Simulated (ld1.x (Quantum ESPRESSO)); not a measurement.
What one change does to a pseudopotential (astatine (At), TM)

astatine, norm-conserving Troullier–Martins (Kleinman–Bylander form), made with ld1.x (Quantum ESPRESSO) 7.5 (revPBE, fully relativistic). Core [Xe] 4f14 5d10, reference 6s2 6p5. Waves: 6s (bound): rc 1.80 bohr; 6p (bound): rc 2.30 bohr; 6d channel at 0.3 Ry: rc 2.35 bohr. Local part: all-electron potential smoothed inside 2.35 bohr (lloc = -1). Core correction: none.

Open shells are filled in proportion to 2j + 1 (rel_dist='average').

All-electron outer shells of the reference configuration (revPBE, scalar-relativistic, ld1.x):

| shell | level (eV) | outermost node (bohr) | outermost maximum (bohr) |
| --- | --- | --- | --- |
| 5p | -116.79 | 0.46 | 0.82 |
| 5d | -39.58 | 0.49 | 0.97 |
| 6s | -19.31 | 0.93 | 1.72 |
| 6p | -6.62 | 1.07 | 2.19 |

Change: scalar-relativistic.

Cutoffs: the cutoffs (Ry, on a coarse ladder) from which the occupation-weighted sum of valence levels, in a spherical-Bessel basis at the reference potential, stays within 10 and 1 mRy of its value at 400 Ry; they do not see the model core or the augmentation charge, which bear on the density cutoff. Errors are all-electron minus pseudo energies relative to the spin-unpolarised reference configuration.

Question: What does the change do?

Answer: The potential gets neither clearly harder nor softer (30 Ry and 55 Ry → 30 Ry and 55 Ry); the s channel sets the loose cutoff, while the largest relative change is in p, which becomes softer; of the 7 tests that both files solve, the error grows in 5 and shrinks in 2 by more than 15 % and 0.3 meV (median size 6.4 → 8.4 meV); neither file shows a bound ghost.

| quantity | base | changed |
| --- | --- | --- |
| cutoff, loose | 30 Ry | 30 Ry |
| cutoff, tight | 55 Ry | 55 Ry |
| loose cutoff by channel (10 mRy a level) | s 25 Ry, p 15 Ry | s 25 Ry, p 12 Ry |
| bound ghosts | none | none |
| error for 6s2 6p4, meV [ΔE 10.64 → 10.43 eV] | -3.0 | -8.4 |
| error for 6s2 6p3, meV [ΔE 29.52 → 29.07 eV] | -22 | -38 |
| error for 6s2 6p2, meV [ΔE 57.33 → 56.62 eV] | -74 | -106 |
| error for 6s2 6p4.5, meV [ΔE 4.35 → 4.24 eV] | -0.6 | -2.6 |
| error for 6s1 6p5, meV [ΔE 23.81 → 23.96 eV] | +6.4 | +0.5 |
| error for 6s1 6p6, meV [ΔE 12.49 → 12.84 eV] | +2.9 | +1.9 |
| error for 6s2 6p1, meV [ΔE 94.63 → 93.62 eV] | -165 | -218 |
| s: phases at 2.56 bohr within 0.05 rad from the reference energy up to (Ry; the scan ends near 5) | 1.7 | 1.7 |

Of two timed runs behind this, the shorter took 3.3 s of wall time and the longer 3.8 s, on one thread (processor not recorded).
